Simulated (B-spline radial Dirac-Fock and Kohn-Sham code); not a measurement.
The computed values come from a B-spline atomic structure program: multi-electron Dirac-Fock with separately optimised hole states, Breit and Lamb-shift corrections added in first order. Free neutral atoms up to Cf, the lines Kα1, Kβ1, Lα1, Lβ1, Lβ2, Lγ1, Lℓ and Mα1 where both subshells are closed (so no Lα of most 3d metals and no Mα of most lanthanides); Na, Y were not searched.

Q: Rn Lα1 is computed at 11724.6 eV. Which of the searched lines of other elements lie within 110 eV and could overlap it in an energy-dispersive spectrum?

A: As Kβ1 at 11722.9 eV (-2); Re Lγ1 at 11682.4 eV (-42); Hg Lβ1 at 11822.3 eV (+98).

Q: Rh Kα1 is computed at 20214.3 eV. Which of the searched lines of other elements lie within 161 eV and could overlap it in an energy-dispersive spectrum?

A: U Lγ1 at 20163.3 eV (-51).

Q: Xe Lβ1 is computed at 4418.4 eV. Which of the searched lines of other elements lie within 67 eV and could overlap it in an energy-dispersive spectrum?

A: Pr Lℓ at 4455.4 eV (+37); Sc Kβ1 at 4460.7 eV (+42); Ba Lα1 at 4466.7 eV (+48).
